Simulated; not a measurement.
CH₄Cl₂Si, singlet: at a first-order saddle point.

The input file, in.yaml:

```yaml
crystal:
  periodic: [false, false, false]
  atoms:
    - {symbol: Si, position_ang: [-0.564690, 0.648325, 0.309144]}
    - {symbol: Cl, position_ang: [-0.979614, -1.978325, -0.758350]}
    - {symbol: C, position_ang: [1.052717, 0.281294, -0.113396]}
    - {symbol: H, position_ang: [0.148834, -1.114273, -0.554593]}
    - {symbol: H, position_ang: [-1.565698, 1.236245, -0.592876]}
    - {symbol: Cl, position_ang: [-1.314888, 0.330968, 2.149233]}
    - {symbol: H, position_ang: [1.444015, 0.642883, -1.058829]}
    - {symbol: H, position_ang: [1.779425, -0.047116, 0.619667]}
basis:
  gaussian: {orbitals: def2-SVP}
hamiltonian: {xc: {name: wB97M-V}}
```

Run by:

```bash
dft run in.yaml --threads 4 --pin off --events-out ev --progress --plain --max-ram 9574MiB
```

Output of the program:

```
Functional definition: wB97M-V
  name "wB97M-V"
  cite "Mardirossian & Head-Gordon, J. Chem. Phys. 144, 214110 (2016) doi:10.1063/1.4952647"
  cite "Becke, J. Chem. Phys. 107, 8554 (1997) doi:10.1063/1.475007"
  cite "Vydrov & Van Voorhis, J. Chem. Phys. 133, 244103 (2010) doi:10.1063/1.3521275"
  # Of w^i u^j: cxij and so on, Table III.
  parameter omega = 0.3/bohr
  parameter cx = 0.15
  parameter cx01 = 1.007
  parameter cx10 = 0.259
  parameter css00 = 0.443
  parameter css04 = -1.437
  parameter css10 = -4.535
  parameter css20 = -3.390
  parameter css43 = 4.278
  parameter cos00 = 1.000
  parameter cos10 = 1.358
  parameter cos20 = 2.924
  parameter cos21 = -8.812
  parameter cos60 = -1.390
  parameter cos61 = 9.142
  parameter b = 6.0
  parameter c = 0.01
  gx(w, u) = 1 - cx + cx01*u + cx10*w
  gss(w, u) = css00 + css04*u^4 + css10*w + css20*w^2 + css43*w^4*u^3
  gos(w, u) = cos00 + cos10*w + (cos20 + cos21*u)*w^2 + (cos60 + cos61*u)*w^6
  exchange = spin_sum(e_x_unif_sr(omega)*gx(b97_w, b97_u_x)) + cx*exact_x_sr(omega) + exact_x_lr(omega)
  correlation = spin_sum(e_c_pw_mod_same_spin*gss(b97_w, b97_u_same))
      + integral(e_c_pw_mod_opposite_spin*gos(b97_w_opposite, b97_u_opposite)) + vv10(b, c)
840 factors; integrals over basis functions are off by at most 1.2e-3 eV
247 factors; integrals over basis functions are off by at most 6.1e-6 eV
mean field evaluation 1: about -34007.2184 eV, gradient 3.8e1 eV
mean field evaluation 2: about -34007.7904 eV, gradient 3.5e1 eV
mean field evaluation 4: about -34011.0430 eV, gradient 1.2e0 eV
mean field evaluation 8: about -34011.0978 eV, gradient 4.8e-2 eV
mean field evaluation 16: about -34011.0978 eV, gradient 9.6e-5 eV
mean field -34011.09779628 eV, -1249.8847904632 hartree, gradient 2.3e-5 eV, S^2 0.000000; 0 other end points of the search recorded, 0 dependent functions left out
reference -34011.09783048 eV, -1249.8847917200 hartree; 29, 29 occupied and 59, 59 virtual orbitals, 840 factors
Total energy: -34011.09783048 eV, -1249.8847917200 hartree
```

The lines “mean field evaluation” count trial sets of orbitals through the whole run, from several starts and some on an approximate energy, so they need not fall steadily or lie above the final value.

The run took about 2.7 s on 4 CPU threads of an Intel Xeon Platinum 8375C (shared host).
